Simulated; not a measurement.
Species: Sr3+. Configuration: [Ar] 3d10 4s2 4p5.

Calculated with a radial shooting solver on a logarithmic mesh with Libxc functionals: scalar-relativistic Kohn-Sham, AM05, spin-unpolarised, spherical densities, finite nucleus; Fermi nuclear charge, rms radius 4.224 fm.

Energy parts (hartree):
| part | energy |
|---|---|
| total | -3173.76189 |
| kinetic | 3253.85277 |
| electron-nucleus | -7609.03857 |
| Hartree | 1281.97978 |
| exchange-correlation | -100.55587 |

Orbitals (lengths in bohr, moments of r in powers of bohr):
\begin{tabular}{lrrr}
orbital & occ. & eigenvalue (hartree) & <r> \\ \hline
1s & 2 & -585.9762 & 0.03920 \\
2s & 2 & -80.33166 & 0.1727 \\
2p & 6 & -71.54338 & 0.1505 \\
3s & 2 & -13.34610 & 0.4926 \\
3p & 6 & -10.51001 & 0.4987 \\
3d & 10 & -5.81824 & 0.4975 \\
4s & 2 & -2.53544 & 1.324 \\
4p & 5 & -1.84338 & 1.490 \\
4d & 0 & -0.89994 & 2.066 \\
5s & 0 & -0.79638 & 3.143 \\
\end{tabular}

The highest occupied level is 4p at -50.161 eV. The electron density at the nucleus is 6.176e+04 e/bohr^3 (large components only).

The run behind this needed 0.1 s of wall time on one thread (processor not recorded).
